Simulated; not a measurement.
Values are calculated unless marked as measured or tabulated.
Task: Isoelectronic series with 27 electrons, each ion in its NIST ground configuration. Level of theory: scalar-relativistic Kohn-Sham, SCAN, spin-polarised, spherical densities, finite nucleus; open shells are filled with parallel spins first (spin-orbit coupling, left out, can overturn this in heavy ions); meta-GGA in the generalised Kohn-Sham scheme; Fermi nuclear charge, rms radius of each element as measured or else 0.836 A^(1/3) + 0.57 fm (a radial shooting solver on a logarithmic mesh with Libxc functionals). Total energies (hartree) and orbital eigenvalues (eV):

| ion | configuration | E (hartree) | 3d down | 3d up | 3p down |
|---|---|---|---|---|---|
| Eu36+ | [Ar] 3d9 | -10042.1906 | -2561.635 | -2567.473 | -2911.488 |
| Er41+ | [Ar] 3d9 | -11954.5420 | -3236.516 | -3242.962 | -3646.475 |
| Ta46+ | [Ar] 3d9 | -14061.4075 | -3989.319 | -3996.383 | -4467.942 |
| Pt51+ | [Ar] 3d9 | -16373.0587 | -4820.543 | -4828.236 | -5378.013 |
| Bi56+ | [Ar] 3d9 | -18901.6935 | -5730.758 | -5739.092 | -6379.070 |
| Np66+ | [Ar] 3d9 | -24671.6813 | -7790.756 | -7800.419 | -8665.029 |
| Cf71+ | [Ar] 3d9 | -27952.7097 | -8941.989 | -8952.340 | -9956.106 |
| Lr76+ | [Ar] 3d9 | -31532.0246 | -10175.11 | -10186.16 | -11350.57 |
| Hs81+ | [Ar] 3d9 | -35445.2147 | -11490.96 | -11502.73 | -12852.33 |

Estimate the row of Ra61+ ([Ar] 3d9).

Result: E (hartree) -21661.7023; 3d down -6720.599; 3d up -6729.591; 3p down -7473.767.

Timing: 10 timed runs behind this took 0.13 to 0.16 s of wall time each (median 0.14 s), on one thread (processor not recorded).
